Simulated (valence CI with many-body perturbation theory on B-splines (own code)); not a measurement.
Sensitivity of CI+MBPT for Cd35+

Computed by configuration interaction combined with many-body perturbation theory (CI+MBPT): three valence electrons over a frozen Dirac-Fock core [Ne], a basis of 6 s, 6 p, 5 d, 3 f, 1 g functions for each j, with the one-electron correlation potential Σ1 (screened to all orders), the two-electron term Σ2, the three-electron term Σ3, Breit, model QED; selected single and double excitations, second order for the rest, scaled by the run's own slope (own B-spline code, finite nucleus).

The last digits are not significant, and no measured levels were compared; by estimate large intervals hold to a few tenths of a per cent, small ones and those within an open d or f shell to about a per cent.

The reference run has the lowest level (3s^2 3p1/2) J=1/2 and an ionisation energy of 2272.61 eV. Its largest variational space holds 2878 state functions.

Levels are named by their leading jj configuration (3d3/2^4 stands for four electrons in 3d with j = 3/2), which in mixed levels can hold well under half, so a name can repeat and another be missing. Letters in brackets count levels of one name in rising energy.

Changed runs:
A. box radius (bohr) 2.3413 → 2.84
B. scale of Σ1 1 → 0
C. Breit term on → off; QED terms on → off
D. box radius (bohr) 2.3413 → 0.85 (bad on purpose)

Excitation energies of the reference run in cm⁻¹, and shifts in cm⁻¹:

```tsv
Level	Reference	A	B	C
(3s^2 3p3/2) J=3/2	383430	-0.1	-490	+5452
(3s 3p1/2^2) J=1/2	675693	0	+1615	+1296
(3s 3p1/2 3p3/2) J=3/2 [a]	950916	-0.1	+1168	+6174
(3s 3p1/2 3p3/2) J=5/2	1024320	-0.1	+1129	+7742
(3s 3p1/2 3p3/2) J=3/2 [b]	1132670	-0.1	+1113	+7251
(3s 3p1/2 3p3/2) J=1/2	1201960	-0.1	+1191	+5893
(3s 3p3/2^2) J=5/2	1357630	-0.2	+634	+12300
(3s^2 3d3/2) J=3/2	1452590	-0.3	+991	+9123
(3s^2 3d5/2) J=5/2	1571460	-0.3	+598	+12347
(3s 3p3/2^2) J=1/2	1588440	-0.2	+671	+11009
(3s 3p3/2^2) J=3/2	1628550	-0.2	+707	+11757
(3p1/2^2 3p3/2) J=3/2	1839200	-0.1	+2729	+8116
Ionisation energy (eV)	2272.61	-8e-05	-0.98	+1.95
```

Run D: It gave no result. The program said: "need at least one array to concatenate".

Timing: 5 timed runs behind this (1 unconverged or failed) lasted 4.1 to 10 s of wall time each (median 8.3 s), on one thread of Arm Neoverse V2. The hosts were shared, so the times are rough.
